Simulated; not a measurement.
Reactions of C$_{2}$H$_{9}$BSSi (`CCBS[SiH3]`).

Calculated with an electronic-structure code (gas phase, PBE0-D4/def2-TZVP geometries, no zero-point term in ΔE). CCSD(T)/CBS is the MP2 limit (def2-TZVPP, def2-QZVPP) plus CCSD(T) − MP2 in def2-TZVPP, frozen cores. This one scheme is used for every species. One conformer a species, not always the lowest.

Task: Order these by ΔE at CCSD(T)/CBS, lowest first. (An estimate is asked.)
A. `CCBS[SiH3]` + H₂O → `OBS[SiH3]` + `CC`
B. `CCBS[SiH3]` + CH₄ → `CBCC` + `[SiH3]S`
C. `CCBS[SiH3]` + `C[O][Al]([OH])[OH]` → `C[O][Al]([OH])[O][SiH3]` + `CCBS`
D. `CCBS[SiH3]` + `[NH2][Al]([NH2])[OH]` → `OBS[SiH3]` + `C[CH2][Al]([NH2])[NH2]`
E. `CCBS[SiH3]` + `OCF` → `CCOCF` + `BS[SiH3]`
F. `CCBS[SiH3]` → `BC(C)[SiH2]S`

Result: A (-116.5 kJ/mol), C (-56.8 kJ/mol), D (+27.6 kJ/mol), E (+68.9 kJ/mol), F (+81.4 kJ/mol), B (+93.1 kJ/mol).

Largest T1 diagnostic: 0.014, for `BS[SiH3]`.

Wall times of runs on species here: PBE0-D4/def2-TZVP vibrational analysis (16 runs), 0.8 s to 4.3 min each. They ran on 2 to 4 threads of various AMD EPYC and Arm Neoverse processors (where recorded), plus one NVIDIA H100 GPU for one of the runs. Some shared hosts and GPUs; development build.
